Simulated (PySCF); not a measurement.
## Predicted spectroscopic data

[PySCF 2.14.0 with density-fitted response routines: GFN2-xTB geometry; NMR shieldings at PBE0/pcSseg-1/GIAO; no relativistic terms; one averaged value for each set of equivalent atoms; one computed conformer; gas phase]

Chemical shifts δ = σref − σ; ¹H (σ = 31.72 ppm) and ¹³C (σ = 186.93 ppm) against TMS, all at this level. Splittings of carbon signals by F and P are missing where no couplings were computed. Where no couplings were computed, multiplicities follow the n + 1 count of equivalent neighbours, and m marks all less simple cases (inequivalent or close neighbours, rings, F or P nearby). Shifts are as computed. Against solution values, carbons near 30 ppm lie about +3 ppm off and those near 130 ppm about +5 ppm; carbons on Cl a further +6 ppm. Of 1309 compounds with measured shifts, 239 miss one by over three times the rms of a fit or turn the order of signals round; such compounds aren't used in these exercises. Carbons bonded to Cl come out too deshielded.

**1.** SMILES C=C(F)C/C(Cl)=C/C[SiH3], C6H10ClFSi. ¹H NMR (600 MHz, computed): δ 6.06 (t, 1H), 4.92 (m, 1H), 4.62 (m, 1H), 3.84 (t, 3H), 2.97 (m, 2H), 2.00 (m, 2H). ¹³C{¹H} NMR (computed): δ 173.3 (C), 140.1 (C), 133.7 (CH), 99.4 (CH2), 48.3 (CH2), 15.3 (CH2).

**2.** SMILES C(/[SiH2]C#N)=C1C=CC\1=C/F, C7H6FNSi. ¹H NMR (600 MHz, computed): δ 7.82 (m, 1H), 7.30 (m, 1H), 6.79 (d, 1H), 5.19 (t, 1H), 4.69 (d, 2H). ¹³C{¹H} NMR (computed): δ 168.2 (C), 157.1 (CH), 150.7 (CH), 147.5 (CH), 131.2 (C), 124.1 (C), 99.3 (CH).

Run times: of two timed runs behind this (PBE0/pcSseg-1 NMR shielding; inputs of 16 to 19 atoms), the shorter took 83 s of wall time and the longer 86 s, on one thread of Arm Neoverse N1. The hosts were shared, so the times are rough.
